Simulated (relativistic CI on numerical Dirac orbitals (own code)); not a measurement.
Electric-dipole transitions in Cn LXXVIII

These numbers are calculated, not measured: Dirac-Coulomb-Breit CI, KLI orbitals optimised for each configuration, a model potential for QED, unscaled Slater integrals (own radial code, finite nucleus).

CI space (outside the closed core [Ar] 3d10): 4s2 4p5, 4s2 4p4 4d, 4s 4p6, 4s2 4p4 4f, 4s 4p5 4d, 4s 4p5 4f, 4s2 4p3 4d 4f, 4s 4p4 4d2, 4p6 4d, 4p6 4f, 4p5 4d2, 4p4 4d3, 4p4 4d2 4f. Double excitations out of closed p, d and f shells are left out; levels of such configurations are missing from the list, as are those of other unlisted configurations, and high levels can miss mixing partners.

```tsv
λ vac (Å)	Lower	Upper	A (s⁻¹)	gf	Branching (%)
9.7730	4s2 4p5 2P°_3/2 [1]	4s2 4p4 4d 2P_1/2 [64]	7.59e+13	2.17e+00	100.0
9.7929	4s2 4p5 2P°_3/2 [1]	4s2 4p4 4d 2P_3/2 [63]	4.63e+13	2.66e+00	99.9
9.8115	4s2 4p5 2P°_3/2 [1]	4s2 4p4 4d 2D_5/2 [62]	4.56e+13	3.95e+00	100.0
10.278	4s2 4p4 4d 2F_7/2 [7]	4s 4p5 4d 2D°_5/2 [128]	1.04e+13	9.85e-01	18.9
10.335	4s2 4p4 4d 2D_3/2 [2]	4s 4p5 4d 2P°_1/2 [120]	2.68e+13	8.57e-01	43.8
10.347	4s2 4p4 4d 2F_7/2 [7]	4s 4p5 4d 2F°_7/2 [127]	1.14e+13	1.46e+00	19.2
10.363	4s2 4p4 4d 4D_5/2 [3]	4s 4p5 4d 2D°_3/2 [122]	2.77e+13	1.78e+00	45.2
10.363	4s2 4p4 4d 4F_9/2 [8]	4s 4p5 4d 2F°_7/2 [127]	2.92e+13	3.76e+00	49.1
10.397	4s2 4p4 4d 4P_1/2 [4]	4s 4p5 4d 2P°_1/2 [120]	2.55e+13	8.26e-01	41.7
10.398	4s2 4p4 4d 2F_7/2 [5]	4s 4p5 4d 2F°_5/2 [121]	3.78e+13	3.68e+00	62.7
10.493	4s2 4p4 4d 2D_5/2 [12]	4s 4p5 4d 2P°_3/2 [130]	3.65e+13	2.41e+00	65.1
10.503	4s2 4p4 4d 2D_5/2 [10]	4s 4p5 4d 2D°_5/2 [128]	3.17e+13	3.14e+00	57.6
10.528	4s2 4p4 4d 2D_3/2 [6]	4s 4p5 4d 2D°_3/2 [122]	2.36e+13	1.57e+00	38.7
10.542	4s2 4p4 4d 2P_1/2 [9]	4s 4p5 4d 2D°_3/2 [126]	2.02e+13	1.35e+00	59.8
10.545	4s2 4p4 4d 2F_7/2 [7]	4s 4p5 4d 4D°_7/2 [125]	9.24e+12	1.23e+00	36.6
10.549	4s2 4p4 4d 2D_3/2 [6]	4s 4p5 4d 2F°_5/2 [121]	1.50e+13	1.50e+00	24.9
10.561	4s2 4p4 4d 2D_3/2 [2]	4s 4p5 4d 4D°_5/2 [118]	7.28e+12	7.30e-01	27.1
10.561	4s2 4p4 4d 4F_9/2 [8]	4s 4p5 4d 4D°_7/2 [125]	8.81e+12	1.18e+00	34.9
10.581	4s2 4p4 4d 2F_7/2 [7]	4s 4p5 4d 2D°_5/2 [124]	2.20e+13	2.22e+00	77.2
10.608	4s2 4p4 4d 2D_3/2 [2]	4s 4p5 4d 4P°_3/2 [117]	9.87e+12	6.66e-01	39.3
10.622	4s2 4p4 4d 4D_5/2 [3]	4s 4p5 4d 4D°_5/2 [118]	1.79e+13	1.82e+00	66.8
10.623	4s2 4p4 4d 2F_7/2 [5]	4s 4p5 4d 2F°_7/2 [119]	2.13e+13	2.88e+00	83.9
10.682	4s2 4p5 2P°_3/2 [1]	4s 4p6 2S_1/2 [41]	2.53e+13	8.66e-01	99.6
10.716	4s2 4p4 4d 4F_9/2 [8]	4s 4p5 4d 4F°_9/2 [123]	1.97e+13	3.39e+00	79.8
10.736	4s2 4p4 4d 2D_5/2 [12]	4s 4p5 4d 2F°_7/2 [127]	1.19e+13	1.65e+00	20.0
24.026	4s2 4p4 4d 2D_3/2 [6]	4s2 4p4 4f 2F°_5/2 [18]	1.77e+12	9.19e-01	90.5
24.040	4s2 4p4 4d 4D_5/2 [3]	4s2 4p4 4f 4F°_7/2 [16]	1.45e+12	1.00e+00	76.3
24.073	4s2 4p4 4d 2F_7/2 [5]	4s2 4p4 4f 2G°_9/2 [17]	1.96e+12	1.70e+00	97.7
24.604	4s2 4p5 2P°_1/2 [25]	4s2 4p4 4d 2D_3/2 [114]	5.66e+12	2.05e+00	97.4
24.665	4s2 4p4 4f 2F°_7/2 [22]	4s2 4p3 4d 4f 2G_9/2 [103]	2.90e+12	2.65e+00	n/a
24.690	4s2 4p5 2P°_3/2 [1]	4s2 4p4 4d 2D_5/2 [12]	5.19e+12	2.85e+00	100.0
24.727	4s2 4p4 4f 2G°_9/2 [17]	4s2 4p3 4d 4f 2H_11/2 [80]	4.28e+12	4.71e+00	n/a
24.761	4s2 4p4 4f 2F°_5/2 [13]	4s2 4p3 4d 4f 2F_5/2 [77]	2.47e+12	1.36e+00	n/a
24.786	4s2 4p4 4f 2G°_9/2 [19]	4s2 4p3 4d 4f 4G_11/2 [97]	2.00e+12	2.21e+00	n/a
24.800	4s2 4p4 4f 2F°_5/2 [13]	4s2 4p3 4d 4f 2G_7/2 [76]	1.75e+12	1.29e+00	n/a
24.853	4s2 4p4 4f 4G°_11/2 [20]	4s2 4p3 4d 4f 4G_11/2 [97]	1.57e+12	1.74e+00	n/a
24.965	4s2 4p4 4f 4F°_7/2 [16]	4s2 4p3 4d 4f 2G_9/2 [78]	3.55e+12	3.32e+00	n/a
25.009	4s2 4p4 4f 4G°_11/2 [20]	4s2 4p3 4d 4f 4H_13/2 [96]	3.46e+12	4.54e+00	n/a
25.018	4s2 4p5 2P°_3/2 [1]	4s2 4p4 4d 2P_3/2 [11]	3.74e+12	1.40e+00	100.0
25.128	4s2 4p4 4f 4F°_7/2 [16]	4s2 4p3 4d 4f 2G_7/2 [76]	1.97e+12	1.49e+00	n/a
25.198	4s2 4p4 4f 2F°_5/2 [18]	4s2 4p3 4d 4f 2G_7/2 [84]	2.62e+12	2.00e+00	n/a
25.774	4s2 4p4 4f 2F°_7/2 [24]	4s2 4p3 4d 4f 2G_9/2 [101]	2.40e+12	2.39e+00	n/a
26.002	4s2 4p4 4f 2G°_9/2 [19]	4s2 4p3 4d 4f 4G_11/2 [89]	1.55e+12	1.88e+00	n/a
30.646	4s2 4p4 4d 2F_7/2 [7]	4s2 4p4 4f 2G°_9/2 [19]	8.89e+11	1.25e+00	89.2
30.681	4s2 4p4 4d 4F_9/2 [8]	4s2 4p4 4f 4G°_11/2 [20]	1.04e+12	1.75e+00	100.0
```

Terms are leading LS components. Brackets give the number of a level in order of energy, since labels repeat. The list gives strong lines, with weight on those to low levels, without lines whose two gauges differ by over a factor of 2.5, among the lowest 200 of 2132 levels, so that lines to higher ones, which can be the strongest, are missing. Levels whose partners in the same complex of configurations lie outside the list can be far off, and so can their lines. Rates are taken at the computed energies, electric ones in the length gauge.

At this charge energies of transitions that change n are usually good to better than 1 %, and those within a shell (Δn = 0) to a few per cent.

LS names give the leading component of a level, which can be under half, so a name can repeat, a term be missing and a line seem to break the LS rules.

The calculation behind this took 1.1 s (wall time) on one thread of Intel Xeon 6975P-C (Granite Rapids). The host was shared, so the time is rough.
